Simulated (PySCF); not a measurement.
PySCF input (CCSD(T)/cc-pVDZ):

```python
from pyscf import gto, scf, mp, cc as ccmod

mol = gto.M(
    atom='''
    Si   -0.78938602   -0.50066100   -0.22796937
    F    -1.35647211    1.07059577   -0.03395861
    Cl    1.42786254   -0.09936464    0.13243349
    H    -1.01400973   -0.93690902    1.24582922
    ''',
    basis='cc-pvdz',
    charge=-1,
    spin=0,
    verbose=4,
)

mf = scf.RHF(mol)
mf.conv_tol = 1e-10
mf.max_cycle = 100
mf.kernel()
mp2 = mp.MP2(mf, frozen=11).run()
cc = ccmod.CCSD(mf, frozen=11)
cc.max_cycle = 100
cc.kernel()
et = cc.ccsd_t()
print(f'E(CCSD(T)) = {cc.e_tot + et:.9f}')
```

Output:

```
PySCF version 2.14.0

[INPUT] verbose = 4
[INPUT] num. atoms = 4
[INPUT] num. electrons = 42
[INPUT] charge = -1
[INPUT] spin (= nelec alpha-beta = 2S) = 0
[INPUT] symmetry False subgroup None
[INPUT] Mole.unit = angstrom
[INPUT] Symbol           X                Y                Z      unit          X                Y                Z       unit  Magmom
[INPUT]  1 Si    -0.789386020000  -0.500661000000  -0.227969370000 AA   -1.491723384360  -0.946112171251  -0.430799674090 Bohr   0.0
[INPUT]  2 F     -1.356472110000   1.070595770000  -0.033958610000 AA   -2.563360783511   2.023132795418  -0.064172472471 Bohr   0.0
[INPUT]  3 Cl     1.427862540000  -0.099364640000   0.132433490000 AA    2.698269144126  -0.187771956066   0.250263025820 Bohr   0.0
[INPUT]  4 H     -1.014009730000  -0.936909020000   1.245829220000 AA   -1.916200677344  -1.770501451435   2.354276023781 Bohr   0.0

nuclear repulsion = 131.557549676238
number of shells = 18
number of NR pGTOs = 115
number of NR cGTOs = 55
basis = cc-pvdz
ecp = {}

******** <class 'pyscf.scf.hf.RHF'> ********
method = RHF
initial guess = minao
damping factor = 0
level_shift factor = 0
DIIS = <class 'pyscf.scf.diis.CDIIS'>
diis_start_cycle = 1
diis_space = 8
diis_damp = 0
SCF conv_tol = 1e-10
SCF conv_tol_grad = None
SCF max_cycles = 100
direct_scf = True
direct_scf_tol = 1e-13
Set gradient conv threshold to 1e-05
Initial guess from minao.
init E= -848.234087983769
  HOMO = -0.189421505919959  LUMO = 0.0634685188390227  gap/eV = 6.88149
cycle= 1 E= -848.497617816116  delta_E= -0.264  |g|= 0.526  |ddm|= 1.64
  HOMO = -0.101650953220469  LUMO = 0.319031255879461  gap/eV = 11.44735
cycle= 2 E= -848.541571651933  delta_E= -0.044  |g|= 0.323  |ddm|= 0.623
  HOMO = -0.0999709697123183  LUMO = 0.325080280460847  gap/eV = 11.56623
cycle= 3 E= -848.558848296536  delta_E= -0.0173  |g|= 0.0317  |ddm|= 0.201
  HOMO = -0.100775676090606  LUMO = 0.32650504071038  gap/eV = 11.62690
cycle= 4 E= -848.559482858322  delta_E= -0.000635  |g|= 0.0117  |ddm|= 0.0734
  HOMO = -0.10145479086394  LUMO = 0.326652567400329  gap/eV = 11.64939
cycle= 5 E= -848.559584837083  delta_E= -0.000102  |g|= 0.0032  |ddm|= 0.0328
  HOMO = -0.101164159636191  LUMO = 0.326857686191889  gap/eV = 11.64707
cycle= 6 E= -848.559597478086  delta_E= -1.26e-05  |g|= 0.000766  |ddm|= 0.0141
  HOMO = -0.101164344930104  LUMO = 0.326870902178043  gap/eV = 11.64743
cycle= 7 E= -848.559598182334  delta_E= -7.04e-07  |g|= 0.000181  |ddm|= 0.00312
  HOMO = -0.101135363396148  LUMO = 0.326887064280865  gap/eV = 11.64708
cycle= 8 E= -848.559598215641  delta_E= -3.33e-08  |g|= 6.16e-05  |ddm|= 0.000643
  HOMO = -0.101140609501424  LUMO = 0.32688032147733  gap/eV = 11.64704
cycle= 9 E= -848.559598219323  delta_E= -3.68e-09  |g|= 1.38e-05  |ddm|= 0.00024
  HOMO = -0.101139366099263  LUMO = 0.326881583381189  gap/eV = 11.64704
cycle= 10 E= -848.559598219533  delta_E= -2.09e-10  |g|= 3.02e-06  |ddm|= 5.9e-05
  HOMO = -0.10113972980935  LUMO = 0.326881458196158  gap/eV = 11.64705
cycle= 11 E= -848.55959821954  delta_E= -7.39e-12  |g|= 7.79e-07  |ddm|= 1.02e-05
  HOMO = -0.10113972553395  LUMO = 0.326881506211212  gap/eV = 11.64705
Extra cycle  E= -848.559598219542  delta_E= -1.71e-12  |g|= 3.64e-07  |ddm|= 1.69e-06
converged SCF energy = -848.559598219542

******** <class 'pyscf.mp.mp2.RMP2'> ********
nocc = 10, nmo = 44
frozen orbitals 11
E(RMP2) = -848.975241553729  E_corr = -0.415643334186909
E(SCS-RMP2) = -848.966221723728  E_corr = -0.406623504186622
E_corr(same-spin) = -0.106325188658849
E_corr(oppo-spin) = -0.30931814552806

******** <class 'pyscf.cc.ccsd.CCSD'> ********
CC2 = 0
CCSD nocc = 10, nmo = 44
frozen orbitals 11
max_cycle = 100
direct = 0
conv_tol = 1e-07
conv_tol_normt = 1e-05
diis_space = 6
diis_start_cycle = 0
diis_start_energy_diff = 1e+09
Init t2, MP2 energy = -848.975241552371  E_corr(MP2) -0.415643332829122
Init E_corr(CCSD) = -0.415643332829203
cycle = 1  E_corr(CCSD) = -0.432652989174181  dE = -0.0170096563  norm(t1,t2) = 0.0570286
cycle = 2  E_corr(CCSD) = -0.442221731189535  dE = -0.00956874202  norm(t1,t2) = 0.0188526
cycle = 3  E_corr(CCSD) = -0.443415565873023  dE = -0.00119383468  norm(t1,t2) = 0.00955664
cycle = 4  E_corr(CCSD) = -0.445072556725664  dE = -0.00165699085  norm(t1,t2) = 0.00377855
cycle = 5  E_corr(CCSD) = -0.445012065338949  dE = 6.04913867e-05  norm(t1,t2) = 0.000862207
cycle = 6  E_corr(CCSD) = -0.44495105796309  dE = 6.10073759e-05  norm(t1,t2) = 0.000331385
cycle = 7  E_corr(CCSD) = -0.444954533619034  dE = -3.47565594e-06  norm(t1,t2) = 0.00010886
cycle = 8  E_corr(CCSD) = -0.444957544395403  dE = -3.01077637e-06  norm(t1,t2) = 3.56763e-05
cycle = 9  E_corr(CCSD) = -0.444957654834135  dE = -1.10438732e-07  norm(t1,t2) = 1.60081e-05
cycle = 10  E_corr(CCSD) = -0.444957691787844  dE = -3.69537086e-08  norm(t1,t2) = 6.9623e-06
CCSD converged
E(CCSD) = -849.0045559113295  E_corr = -0.4449576917878439
CCSD(T) correction = -0.00804775849486902
E(CCSD(T)) = -849.012603670
```

It need not be the lowest isomer of its formula. Whether it binds its extra electron was not tested at this geometry.
